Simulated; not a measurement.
Reaction (redistribution): `O[SiH]1BO1` + `NB(N)CO` → `OC[SiH]1BO1` + `NB(N)O`

Program: an electronic-structure code. Geometries: PBE0-D4/def2-TZVP. ΔE: electronic, gas phase. CBS: MP2 limit from def2 TZ/QZ plus the TZ coupled-cluster correction, frozen cores. One conformer a species, not always the lowest.

| level | ΔE (kJ/mol) |
| --- | --- |
| CCSD(T)/def2-TZVPP | 13.1 |
| CCSD/CBS(def2) | 13.7 |

**Question.** What does CCSD(T)/CBS give? (Estimate.)

**Answer.** Computed: +13.0 kJ/mol. The listed levels differ from it by 0.1, 0.7 kJ/mol.

Largest T1 diagnostic among the species: 0.016.

CCSD(T)/CBS has its own doubt, a few kJ/mol and more with outer-core shells, so smaller differences from it don't rank the levels.

Wall-clock times of runs on species here: PBE0-D4/def2-TZVP vibrational analysis (3 runs), 72 s to 2.3 min each. They ran on 2 to 4 threads of Arm Neoverse V1 (where recorded). Some shared hosts; development build.
